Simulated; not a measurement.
```yaml
crystal:
  periodic: [false, false, false]
  atoms:
    - {symbol: P, position_ang: [-1.404728, -1.404138, 1.107039]}
    - {symbol: P, position_ang: [1.578482, -1.574534, -1.404593]}
    - {symbol: P, position_ang: [-1.577247, 1.571479, -1.407521]}
    - {symbol: P, position_ang: [1.402216, 1.405277, 1.108058]}
    - {symbol: In, position_ang: [-3.200838, -0.151214, -0.242371]}
    - {symbol: In, position_ang: [-0.151757, -3.196232, -0.247690]}
    - {symbol: In, position_ang: [-0.000327, -0.001042, 2.793798]}
    - {symbol: In, position_ang: [3.198518, 0.153831, -0.242482]}
    - {symbol: In, position_ang: [0.148675, 3.195879, -0.248295]}
    - {symbol: H, position_ang: [-2.207322, -2.209979, 1.965905]}
    - {symbol: H, position_ang: [0.896027, -0.888847, -2.445650]}
    - {symbol: H, position_ang: [2.390415, -2.383478, -2.247331]}
    - {symbol: H, position_ang: [-2.385091, 2.378258, -2.256159]}
    - {symbol: H, position_ang: [-0.888847, 0.883973, -2.443369]}
    - {symbol: H, position_ang: [2.204235, 2.210453, 1.967989]}
    - {symbol: H, position_ang: [-3.853273, -1.134016, -1.526851]}
    - {symbol: H, position_ang: [-4.225077, 0.822136, 0.775302]}
    - {symbol: H, position_ang: [-1.131696, -3.842684, -1.537326]}
    - {symbol: H, position_ang: [0.819770, -4.225977, 0.766348]}
    - {symbol: H, position_ang: [1.080755, -1.077764, 3.637485]}
    - {symbol: H, position_ang: [-1.077692, 1.076467, 3.641187]}
    - {symbol: H, position_ang: [4.224539, -0.815764, 0.777007]}
    - {symbol: H, position_ang: [3.851222, 1.137199, -1.526583]}
    - {symbol: H, position_ang: [-0.823732, 4.222355, 0.767991]}
    - {symbol: H, position_ang: [1.132773, 3.848359, -1.531877]}
basis:
  gaussian: {orbitals: def2-TZVPD}
total_charge: -1
magnetization: {spin_polarized: true, initial_magnetization: 2}
hamiltonian: {xc: pbe0, dispersion: d4}
scf: {omitted_lower_state_checks: [starts]}
output: {orbitals: {seedname: orbitals}}
```

```sh
$ dft run in.yaml --threads 4 --pin off --events-out ev --progress --plain --max-ram 6963MiB
```

Q: Does this run fit into the memory that it is given?

A: No. It has 596 basis functions, and the program plans for 21 GiB where 7 GiB are given.

Timing: the PBE0-D4/def2-TZVPD single point behind this (25 atoms in its input) lasted 6 s of wall time on 4 threads of Arm Neoverse V2. The host was shared, so the time is rough. The program was a development build.
